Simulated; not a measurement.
PBE exchange is replaced step by step with exact exchange (0 % is PBE, 25 % PBE0; no dispersion term), basis def2-SVP. System: Ti(NCS)(NMe2)3 (C7H18N4STi). Total charge 0; singlet. Geometry: PBE-D4/def2-SVP.

Geometry of the singlet:

```xyz
31

Ti    0.157   -0.378   -0.209
N     0.835   -2.003   -1.112
C     1.250   -2.998   -1.665
S     1.796   -4.307   -2.395
N     1.042    1.180   -0.825
C     2.492    1.086   -0.822
C     0.524    2.417   -1.361
H     2.920    1.172   -1.849
H     2.820    0.105   -0.412
H     2.959    1.884   -0.195
H    -0.583    2.414   -1.335
H     0.877    3.300   -0.773
H     0.850    2.585   -2.417
N     0.411   -0.466    1.666
C    -0.066   -1.694    2.277
C     1.061    0.444    2.581
H     0.761   -2.278    2.747
H    -0.538   -2.353    1.514
H    -0.831   -1.496    3.067
H     1.398    1.352    2.046
H     0.371    0.765    3.399
H     1.948   -0.022    3.075
N    -1.695   -0.133   -0.517
C    -2.083   -0.213   -1.915
C    -2.797    0.046    0.399
H    -2.777   -1.065   -2.110
H    -1.189   -0.367   -2.560
H    -2.589    0.720   -2.261
H    -2.427    0.095    1.442
H    -3.356    0.992    0.190
H    -3.540   -0.786    0.330
```

```csv
exact exchange (%),HOMO (eV),LUMO (eV),gap (eV)
0,-5.19,-2.03,3.16
5,-5.43,-1.89,3.54
10,-5.67,-1.74,3.93
25,-6.40,-1.28,5.12
35,-6.89,-0.96,5.93
50,-7.64,-0.46,7.18
```

Task: Fit a straight line to the column «gap (eV)» against the share of exact exchange and predict its value at 15 %.

Result: With x = exact exchange (%) and y = gap (eV): mean x = 20.83, mean y = 4.81; Σ(x − x̄)(y − ȳ) = 150.3, Σ(x − x̄)² = 1871; slope b = 0.08033, intercept a = ȳ − b·x̄ = 3.137. The residuals of the fitted rows reach 0.03. At x = 15 the line gives 3.137 + (0.08033 × 15) = 4.34; the run gave 4.32, 0.02 less than the line.

Time and hardware: 7 timed runs behind this (inputs of 31 atoms) took 2.1 to 2.3 s of wall time each (median 2.2 s), on one NVIDIA H100 GPU, with 2 threads of AMD EPYC 7R13. Of these: PBE-D4/def2-SVP single point, 2.1 s. Launch command: `dft run in.yaml --threads 2 --pin off --events-out ev --progress --plain --max-ram 31744MiB --backend cuda --devices 0, --max-vram 18GiB`. The hosts and some GPUs were shared, so the times are rough. The program was a development build.
